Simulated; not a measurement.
All-electron atom: neutral radium in [Rn] 7s2. Method: scalar-relativistic Kohn-Sham, r2SCAN, spin-unpolarised, spherical densities, finite nucleus; meta-GGA in the generalised Kohn-Sham scheme; Fermi nuclear charge, rms radius 5.7211 fm; computed with a radial shooting solver on a logarithmic mesh with Libxc functionals.

Radial electron density D(r) = 4 pi r^2 rho(r):

```
   r/bohr * D(r) (the largest magnitude, 171, reaches the edge; | marks zero)
 0.002439 |                *
 0.002885 |                    *
 0.003386 |                       *
 0.003973 |                           *
   0.0047 |                              *
 0.005515 |                                  *
 0.006472 |                                    *
 0.007595 |                                      *
 0.008985 |                                       *
  0.01054 |                                       *
  0.01237 |                                      *
  0.01452 |                                    *
  0.01718 |                                   *
  0.02016 |                                   *
  0.02365 |                                     *
  0.02776 |                                         *
  0.03284 |                                               *
  0.03853 |                                                    *
  0.04522 |                                                      *
  0.05349 |                                                    *
  0.06277 |                                               *
  0.07367 |                                           *
  0.08645 |                                           *
   0.1023 |                                               *
     0.12 |                                                   *
   0.1408 |                                                  *
   0.1653 |                                          *
   0.1955 |                                 *
   0.2294 |                              *
   0.2692 |                                 *
   0.3185 |                                    *
   0.3737 |                                *
   0.4386 |                       *
   0.5147 |               *
   0.6088 |           *
   0.7145 |          *
   0.8384 |        *
   0.9839 |      *
    1.164 |    *
    1.366 |  *
    1.603 |  *
    1.881 | *
    2.225 |*
    2.611 |*
    3.064 *
    3.625 *
    4.254 *
    4.992 *
    5.858 *
    6.929 *
    8.132 *
    9.543 *
     11.2 *
    13.25 *
```

D(r) has 4 maxima, at r = 0.00935, 0.0449, 0.126, 0.313 bohr, and minima at 0.0185, 0.0798, 0.224 bohr, inside which lie 1.85, 10.90, 30.08 electrons.

The calculation behind this needed 0.19 s of wall time on one thread (processor not recorded).
